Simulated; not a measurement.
Species: Np+. Configuration: [Rn] 5f5 7s1 (not the ground configuration). Calculated with a radial shooting solver on a logarithmic mesh with Libxc functionals: Dirac Kohn-Sham, PBE, spin-unpolarised, spherical densities, finite nucleus; open shells fill j = l - 1/2 first; Fermi nuclear charge, rms radius 5.7436 fm. Some entries of the table are withheld. Estimate them.

orbital,occ.,eigenvalue (eV),r(max) (bohr)
1s1/2,2,-118736.7,0.007972
2s1/2,2,-22270.29,0.04778
2p1/2,2,-21506.32,0.03397
2p3/2,4,-17467.66,0.04303
3s1/2,2,-5643.337,0.1349
3p1/2,2,-5290.378,0.1247
3p3/2,4,-4357.233,0.1427
3d3/2,4,-3791.521,0.1097
3d5/2,6,-3603.250,0.1144
4s1/2,2,-1448.780,0.3001
4p1/2,2,(1),0.2958
4p3/2,4,(2),0.3305
4d3/2,4,(3),0.3181
4d5/2,6,(4),0.3281
4f5/2,6,-402.5176,0.2784
4f7/2,8,-390.7204,0.2828
5s1/2,2,-324.9686,0.6221
5p1/2,2,(5),0.6392
5p3/2,4,(6),0.7112
5d3/2,4,(7),0.7671
5d5/2,6,(8),0.7908
6s1/2,2,-52.6117,1.329
6p1/2,2,-34.6489,1.453
6p3/2,4,-25.5366,1.656
7s1/2,1,(9),3.378
5f5/2,5,-7.4728,(10)
5f7/2,0,-6.6017,(11)

Answer. 
(1) 4p1/2 eigenvalue (eV): -1288.139
(2) 4p3/2 eigenvalue (eV): -1043.553
(3) 4d3/2 eigenvalue (eV): -786.0024
(4) 4d5/2 eigenvalue (eV): -741.1479
(5) 5p1/2 eigenvalue (eV): -261.9631
(6) 5p3/2 eigenvalue (eV): -203.4434
(7) 5d3/2 eigenvalue (eV): -110.8430
(8) 5d5/2 eigenvalue (eV): -102.1713
(9) 7s1/2 eigenvalue (eV): -8.7741
(10) 5f5/2 r(max) (bohr): 1.025
(11) 5f7/2 r(max) (bohr): 1.047

Run time: the run behind this took 0.22 s of wall time on one thread (processor not recorded).
